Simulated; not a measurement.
All-electron atom: the radium ion Ra+ in [Xe] 4f14 5d10 6s1.5 6p6 7s1.5 (fractional occupations, a model configuration).

Method: scalar-relativistic Kohn-Sham, PBE, spin-unpolarised, spherical densities, finite nucleus; Fermi nuclear charge, rms radius 5.7211 fm; computed with a radial shooting solver on a logarithmic mesh with Libxc functionals.

Energy parts (hartree):
part                       energy
total                 -24962.1301
kinetic                28826.7670
electron-nucleus      -62726.6058
Hartree                 9373.5315
exchange-correlation    -435.8228

Orbitals (lengths in bohr, moments of r in powers of bohr):
orbital	occ.	eigenvalue (hartree)	<r>	<r^4>
1s	2	-3826.672	0.01457	2.475e-07
2s	2	-703.6099	0.06121	0.00003462
2p	6	-593.2376	0.05640	0.00003024
3s	2	-174.7897	0.1579	0.001227
3p	6	-143.7639	0.1611	0.001420
3d	10	-114.9072	0.1463	0.001092
4s	2	-43.12667	0.3439	0.02552
4p	6	-32.96934	0.3687	0.03484
4d	10	-22.09461	0.3842	0.04479
4f	14	-10.34146	0.3877	0.05756
5s	2	-9.22247	0.7317	0.5050
5p	6	-6.18865	0.8252	0.8420
5d	10	-2.86192	0.9937	1.951
6s	1.5	-1.57676	1.660	13.66
6p	6	-0.88543	2.048	33.35
6d	0	-0.26221	3.354	285.6
7s	1.5	-0.30938	4.147	535.3
7p	0	-0.18704	5.420	1561

The highest occupied level is 7s at -8.419 eV. The density falls to 0.001 e/bohr^3 at r = 5.04 bohr. The electron density at the nucleus is 4.848e+06 e/bohr^3 (large components only). Summed over all electrons, <r^2> = 84.66 bohr^2, which gives a Langevin (diamagnetic) susceptibility term of -67 x 10^-6 cm^3/mol.

Run on one thread of a shared host, so times are rough (Intel(R) Xeon(R) Platinum 8488C): 0.19 s of CPU time, 0.2 s wall, 16 iterations on 2398 mesh points.
